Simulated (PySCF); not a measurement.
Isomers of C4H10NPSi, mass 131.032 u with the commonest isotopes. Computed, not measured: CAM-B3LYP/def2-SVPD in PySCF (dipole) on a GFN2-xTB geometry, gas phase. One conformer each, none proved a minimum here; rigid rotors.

Problem. Order these by out-of-plane moment Σ m c² = (Ia + Ib − Ic)/2, smallest first.
A. `[PH2:1][SiH2:2]/[N:3]=[CH:4]/[CH:5]1[CH2:6][CH2:7]1` with H–P1–Si2–N3 66° and 159°, P1–Si2–N3–C4 108°, N3–C4–C5–C6 -146°
B. `[CH2:1]=[CH:2][CH2:3]/[CH:4]=[N:5]/[SiH2:6][PH2:7]` with C1–C2–C3–C4 -22°, C2–C3–C4–N5 120°, C4–N5–Si6–P7 103°, N5–Si6–P7–H 156° and 63°
C. `[CH2:1]=[CH:2][C:3](=[CH2:4])[Si@@H:5]([NH2:6])[PH2:7]` with C1–C2–C3–C4 -174°, C2–C3–Si5–N6 64°, C3–Si5–N6–H 165° and -51°, C3–Si5–P7–H -80° and -172°

Solution. A (18.27 u·Å²), B (20.09 u·Å²), C (27.16 u·Å²).

Problem. Order these by rotational constant B, smallest first.
A. `[CH2:1]=[CH:2][CH2:3]/[CH:4]=[N:5]/[SiH2:6][PH2:7]` with C1–C2–C3–C4 -22°, C2–C3–C4–N5 120°, C4–N5–Si6–P7 103°, N5–Si6–P7–H 156° and 63°
B. `[CH2:1]=[CH:2][C:3](=[CH2:4])[Si@@H:5]([NH2:6])[PH2:7]` with C1–C2–C3–C4 -174°, C2–C3–Si5–N6 64°, C3–Si5–N6–H 165° and -51°, C3–Si5–P7–H -80° and -172°
C. `[PH2:1][SiH2:2]/[N:3]=[CH:4]/[CH:5]1[CH2:6][CH2:7]1` with H–P1–Si2–N3 66° and 159°, P1–Si2–N3–C4 108°, N3–C4–C5–C6 -146°

Solution. C (645.6 MHz), A (811.5 MHz), B (1153 MHz).

Problem. Order these by rotational constant A, largest first.
A. `[CH2:1]=[CH:2][CH2:3]/[CH:4]=[N:5]/[SiH2:6][PH2:7]` with C1–C2–C3–C4 -22°, C2–C3–C4–N5 120°, C4–N5–Si6–P7 103°, N5–Si6–P7–H 156° and 63°
B. `[CH2:1]=[CH:2][C:3](=[CH2:4])[Si@@H:5]([NH2:6])[PH2:7]` with C1–C2–C3–C4 -174°, C2–C3–Si5–N6 64°, C3–Si5–N6–H 165° and -51°, C3–Si5–P7–H -80° and -172°
C. `[PH2:1][SiH2:2]/[N:3]=[CH:4]/[CH:5]1[CH2:6][CH2:7]1` with H–P1–Si2–N3 66° and 159°, P1–Si2–N3–C4 108°, N3–C4–C5–C6 -146°

Solution. C (4829 MHz), A (3028 MHz), B (2837 MHz).

```json
{"SMILES": "C=CC(=C)[Si@@H](N)P", "point group": "C1", "Ia (u·Å²)": "178.11", "Ib (u·Å²)": "438.33", "Ic (u·Å²)": "562.12", "κ": "-0.74", "μa (D)": "0.96", "μb (D)": "1.26", "μc (D)": "0.53"}
{"SMILES": "C=CC/C=N/[SiH2]P", "point group": "C1", "Ia (u·Å²)": "166.92", "Ib (u·Å²)": "622.77", "Ic (u·Å²)": "749.50", "κ": "-0.88", "μa (D)": "1.43", "μb (D)": "0.72", "μc (D)": "0.48"}
{"SMILES": "P[SiH2]/N=C/C1CC1", "point group": "C1", "Ia (u·Å²)": "104.64", "Ib (u·Å²)": "782.78", "Ic (u·Å²)": "850.89", "κ": "-0.98", "μa (D)": "2.24", "μb (D)": "0.29", "μc (D)": "0.54"}
```

Time and hardware: 3 timed runs behind this (TDDFT CAM-B3LYP/def2-SVPD; inputs of 17 atoms) needed 51 s to 1.7 min of wall time each, on one thread of Arm Neoverse N1 or Arm Neoverse V1. The hosts were shared, so the times are rough.
